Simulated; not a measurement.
The numbers below are computed, except where a source is named.
Neutral nitrogen, configuration [He] 2s1 2p4 (not the ground configuration). Level of theory: Dirac Kohn-Sham, PBE, spin-unpolarised, spherical densities, point nucleus; open shells fill j = l - 1/2 first (a radial shooting solver on a logarithmic mesh with Libxc functionals).

Normalised radial functions P(r) = r R(r) (large component), r in bohr:

```
   r/bohr * 1s1/2, o 2s1/2, + 2p1/2 (the largest magnitude, 1.88, reaches the edge; | marks zero, & curves that meet)
  0.01349                             +o    *
  0.01509                             + o    *
  0.01674                             + o     *
  0.01857                             + o     *
  0.02061                             + o      *
  0.02305                             + o       *
  0.02558                             +  o       *
  0.02838                             +  o        *
  0.03149                             +  o         *
  0.03522                             +  o          *
  0.03908                             +  o           *
  0.04337                             +   o           *
  0.04812                             +   o            *
  0.05382                             +   o              *
  0.05972                             +    o              *
  0.06627                             |+   o               *
  0.07353                             |+   o                *
  0.08159                             |+   o                 *
  0.09126                             |+   o                   *
   0.1013                             |+    o                  *
   0.1124                             |+    o                   *
   0.1247                             | +   o                    *
   0.1395                             | +  o                     *
   0.1547                             | +  o                     *
   0.1717                             | +  o                     *
   0.1905                             |  +o                     *
   0.2131                             |  +o                    *
   0.2364                             |  o+                   *
   0.2624                             | o +                 *
   0.2911                             |o   +               *
   0.3256                             o     +           *
   0.3613                           o |     +         *
   0.4009                          o  |      +      *
   0.4448                        o    |       +   *
   0.4976                       o     |        &
   0.5521                     o       |      * +
   0.6126                    o        |     *   +
   0.6797                  o          |   *     +
   0.7542                 o           |  *       +
   0.8436                 o           | *        +
   0.9361                o            |*         +
    1.039                o            |*         +
    1.153                o            *          +
    1.289                 o           *          +
     1.43                  o          *         +
    1.587                   o         *        +
    1.761                    o        *        +
     1.97                      o      *       +
    2.186                       o     *      +
    2.425                        o    *     +
    2.691                         o   *    +
     3.01                          o  *   +
     3.34                           o *  +
    3.706                            o* +
    4.112                            o* +
      4.6                             &+
    5.104                             &+
    5.663                             &+
```

1s1/2: eigenvalue -385.53 eV, 0 radial nodes, <r> = 0.230 bohr, 90 % of the charge inside 0.412 bohr. 2s1/2: eigenvalue -19.027 eV, 1 radial node at r = 0.318 bohr, <r> = 1.32 bohr, 90 % of the charge inside 2.11 bohr. 2p1/2: eigenvalue -7.519 eV, 0 radial nodes, <r> = 1.47 bohr, 90 % of the charge inside 2.57 bohr.

The calculation behind this took 0.08 s of wall time on one thread (processor not recorded).
